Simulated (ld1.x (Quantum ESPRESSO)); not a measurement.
# Transferability test, TM potential for S (Z = 16)

ld1.x (Quantum ESPRESSO) 7.5 input, shortened:

```
&input
   title='S', zed=16., rel=1, dft='PBE', iswitch=3,
   config='[Ne] 3s2 3p4 3d-2'
 /
 &inputp
   pseudotype=2, tm=.true., lloc=2,
   nlcc=.false.
 /
3
3S  1  0   2.00   0.00  1.35  1.35  0.0
3P  2  1   4.00   0.00  1.40  1.40  0.0
3D  3  2  -2.00   0.25  1.15  1.15  0.0
 &test
   configts(1)='3s2 3p4'
 /
```

Energies are relative to the spin-unpolarised reference configuration 3s2 3p4; without spin polarisation the order of configurations can differ from experiment. Not all tests gave a result: 4 of 7 tests not solved or not reliable. Left out of the table: 3s2 3p3 (solver errors, printed error -142 eV); 3s2 3p2 (solver errors, printed error -94.6 eV); 3s2 3p1 (solver errors, printed error +24.9 eV); 3s1 3p4 (solver errors, printed error +7.8 eV).

```csv
valence configuration,charge,ΔE all-electron (eV),error AE − PS (meV)
3s2 3p3.5,+0.5,4.660,-2.1
3s2 3p4.3,-0.3,-1.709,0.0
3s1 3p5,0,10.311,-3.2
```

Levels in the configuration 3s2 3p4.3:

```
level  all-electron (eV)  pseudo (eV)
   3s            -14.495      -14.493
   3p             -4.415       -4.415
```

Note: ghost state, extra bound levels that the all-electron valence spectrum of the same l lacks: s at -19.9 eV. A true bound ghost makes a file unfit for plane-wave use.

Time and hardware: the run behind this took 1.9 s of wall time on one thread (processor not recorded).
